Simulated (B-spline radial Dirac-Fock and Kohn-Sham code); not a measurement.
2p3/2 emission of Es

System: the free einsteinium atom, [Rn] 5f9 6d2 7s2 (not the ground configuration).

Input of the calculation (task.json; shells as n, l, electrons):

```json
{"items": [{
  "Z": 99,
  "q": 0,
  "cfg": [[1, 0, 2], [2, 0, 2], [2, 1, 6], [3, 0, 2], [3, 1, 6], [3, 2, 10], [4, 0, 2], [4, 1, 6], [4, 2, 10], [4, 3, 14], [5, 0, 2], [5, 1, 6], [5, 2, 10], [5, 3, 9], [6, 0, 2], [6, 1, 6], [6, 2, 2], [7, 0, 2]],
  "A": 252,
  "rrms": 5.8505,
  "do": ["binding", "quiet", "decay"],
  "holes": ["K", "L1", "L2", "L3", "M1", "M2", "M3", "M4", "M5", "N1", "N2", "N3", "N4", "N5", "N6", "N7"]
}]}
```

Command: `python xray_run.py task.json out`

Level of theory: independent-particle radiative and Coulomb Auger rates from relativistic LDA hole-state orbitals, with Dirac-Fock energies; a radial finite-basis atomic code.

```
        line  multipole  energy (eV)  width (meV)  share (%)
  Lℓ (L3-M1)         E1      13393.3          253       5.01
       L3-M2         E2      13815.4         3.37     0.0668
       L3-M3         E2      15112.6         3.10     0.0616
 Lα2 (L3-M4)         E1      15763.0          379       7.52
 Lα1 (L3-M5)         E1      16011.3         3330       66.0
 Lβ6 (L3-N1)         E1      18493.3         65.6       1.30
Lβ15 (L3-N4)         E1      19348.9         78.2       1.55
 Lβ2 (L3-N5)         E1      19412.1          724       14.4
       L3-N6         E2      19817.9         1.33     0.0265
       L3-N7         E2      19834.8         7.29      0.145
 Lβ7 (L3-O1)         E1      19943.5         17.9      0.356
       L3-O4         E1      20236.7         16.6      0.330
 Lβ5 (L3-O5)         E1      20250.3          154       3.06
       L3-P1         E1      20325.5         3.80     0.0754
       L3-P5         E1      20394.9         2.43     0.0481
```

The listed lines hold 99.9 % of the radiative rate. The radiative width is 5.04 eV in the length form and 5.12 eV in the velocity form; the two differ because the transition energies are not eigenvalue differences of the potential that gave the orbitals.
